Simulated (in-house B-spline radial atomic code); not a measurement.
Ac60+: 1s1 2s2 2p6 3s2 3p6 3d10 4s2 (with a hole in an inner shell)

Level of theory: Dirac-Hartree-Fock, average of configuration, Fermi nucleus of rms radius 5.66974 fm; calculated with a radial B-spline atomic code at the basis-set limit.

Screening seen three ways: the hydrogenic charge with the same mean radius, Z_r = [3n² - l(l+1)]/(2<r>), the one with the same energy, Z_e = n√(-2ε), and Slater's rules. Values are occupation-weighted means over j. An effective charge above Z reflects the relativistic contraction of the inner shells.

```
shell  electrons   ε (eV)  <r> (bohr)     Z_r    Z_e  Slater
   1s          1  -112790      0.0143  104.87  91.05   89.00
   2s          2   -24015     0.05874  102.14  84.03   85.70
   2p          6   -21125     0.05409   92.43  78.81   85.70
   3s          2  -8592.3      0.1498   90.14  75.39   78.75
   3p          6  -7736.8      0.1512   82.69  71.54   78.75
   3d         10  -6854.8      0.1377   76.24  67.34   68.85
   4s          2  -4221.4      0.2964   80.98  70.46   64.35
```

The least bound orbital is 4s1/2 at -4221 eV, and it is also the most diffuse (<r> = 0.2964 bohr). The part-filled 1s shell lies below the filled 4s shell in orbital energy.

Spin-orbit splittings of the orbital energies (j = l + 1/2 above j = l - 1/2 when positive): 2p 3404 eV, 3p 823.8 eV, 3d 172.9 eV.

For the 1s electron the small component carries 11.8 % of the norm, the zero-frequency Breit interaction raises the level by 163.4 eV, self-energy by 308.1 eV, and vacuum polarisation lowers it by 73.33 eV.

Timing: the run behind this needed 0.31 s of wall time on one thread (processor not recorded).
